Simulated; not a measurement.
Question: All-electron atom: the protactinium ion Pa53+ in [Kr] 4d2 (the NIST ground configuration). Calculated with a radial shooting solver on a logarithmic mesh with Libxc functionals: Dirac Kohn-Sham, PBE, spin-unpolarised, spherical densities, point nucleus; open shells are shared between the two j in proportion to 2j + 1. Some entries of the table are withheld. Estimate them.

orbital  occ.  eigenvalue (hartree)  <r^2> (bohr^2)  <1/r> (bohr^-1)
1s1/2       2             -4249.609       0.0002695            120.7
2s1/2       2             -875.1109             (1)            30.44
2p1/2       2             -847.2804        0.002746            30.31
2p3/2       4             -713.7999        0.003907            22.52
3s1/2       2             -294.2954         0.02511            11.23
3p1/2       2             -282.0400             (2)              (3)
3p3/2       4             -250.4387             (4)              (5)
3d3/2       4             -231.5900         0.02109            8.944
3d5/2       6             -225.0793         0.02258            8.527
4s1/2       2             -137.4927         0.10000            5.320
4p1/2       2             -132.0529         0.09755              (6)
4p3/2       4             -121.6220          0.1148              (7)
4d3/2     0.8                   (8)          0.1065            4.408
4d5/2     1.2                   (9)          0.1111            4.263

Answer: 
(1) 2s1/2 <r^2> (bohr^2): 0.003973
(2) 3p1/2 <r^2> (bohr^2): 0.02254
(3) 3p1/2 <1/r> (bohr^-1): 11.12
(4) 3p3/2 <r^2> (bohr^2): 0.02823
(5) 3p3/2 <1/r> (bohr^-1): 9.065
(6) 4p1/2 <1/r> (bohr^-1): 5.234
(7) 4p3/2 <1/r> (bohr^-1): 4.527
(8) 4d3/2 eigenvalue (hartree): -113.3833
(9) 4d5/2 eigenvalue (hartree): -111.2296

The run behind this took 0.12 s of wall time on one thread (processor not recorded).
